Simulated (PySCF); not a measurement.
## [Ac(OH)2]+ at several levels of theory

Computed with PySCF 2.14.0 (density fitting, no spin-orbit coupling) at the geometry relaxed with PBE:

```xyz
5
[Ac(OH)2]+ (singlet)
Ac   -0.7898    0.7529   -0.0556
O     0.0917    0.0415    1.7530
H     0.5794   -0.3718    2.4875
O     0.0917   -0.2163   -1.7401
H     0.5794   -0.7329   -2.4060
```

```json
{"level": "PBE", "basis": "Ac Stuttgart RSC 1997 with ECP60, O def2-SVP, H def2-SVP", "state": "singlet", "HOMO (eV)": "-11.56", "gap (eV)": "4.44", "charge on Ac1 (e)": "1.28", "population of f-type functions on Ac1 (core shells left out)": "0.44", "dipole about the centre of mass (D)": "2.61", "largest force component (eV/Å)": "0.01"}
{"level": "TPSSh", "basis": "the same", "state": "singlet", "HOMO (eV)": "-12.25", "gap (eV)": "5.61", "charge on Ac1 (e)": "1.40", "population of f-type functions on Ac1 (core shells left out)": "0.41", "dipole about the centre of mass (D)": "2.86", "largest force component (eV/Å)": "0.20"}
{"level": "M06-L", "basis": "the same", "state": "singlet", "HOMO (eV)": "-11.68", "gap (eV)": "5.43", "charge on Ac1 (e)": "1.52", "population of f-type functions on Ac1 (core shells left out)": "0.40", "dipole about the centre of mass (D)": "3.01", "largest force component (eV/Å)": "0.58"}
{"level": "wB97X", "basis": "the same", "state": "singlet", "HOMO (eV)": "-15.56", "gap (eV)": "11.10", "charge on Ac1 (e)": "1.47", "population of f-type functions on Ac1 (core shells left out)": "0.39", "dipole about the centre of mass (D)": "3.22", "largest force component (eV/Å)": "0.56"}
{"level": "PBE", "basis": "Ac Stuttgart RSC 1997 with ECP60, O def2-TZVP, H def2-TZVP", "state": "singlet", "HOMO (eV)": "-11.58", "gap (eV)": "4.43", "charge on Ac1 (e)": "1.52", "population of f-type functions on Ac1 (core shells left out)": "0.40", "dipole about the centre of mass (D)": "2.71", "largest force component (eV/Å)": "0.16"}
{"level": "PBE", "basis": "Ac cc-pVDZ-X2C, O x2c-SVPall, H x2c-SVPall", "state": "singlet", "HOMO (eV)": "-11.37", "gap (eV)": "4.31", "charge on Ac1 (e)": "1.39", "population of f-type functions on Ac1 (core shells left out)": "0.35", "dipole about the centre of mass (D)": "2.47", "largest force component (eV/Å)": "0.23"}
```

Charges are Mulliken's, which hang on the basis. The relaxation used the grid (50, 194), these runs (75, 302) or, all-electron (x2c bases, spin-free X2C Hamiltonian), (99, 590).

Question: What does revPBE with Ac Stuttgart RSC 1997 with ECP60, O def2-SVP, H def2-SVP give here?

Answer: state singlet, HOMO (eV) -11.51, gap (eV) 4.44, charge on Ac1 (e) 1.30, population of f-type functions on Ac1 (core shells left out) 0.43, dipole about the centre of mass (D) 2.65, largest force component (eV/Å) 0.15. Time: 8.3 s on 2 threads of Arm Neoverse V1, with other jobs on the host, from an already converged density.

In the first row's basis the gap widens with exact exchange: 4.4 to 5.4 eV for revPBE, PBE, M06-L (none); 5.6 eV for TPSSh (a fixed share); 11.1 eV for wB97X (rising or full at long range).
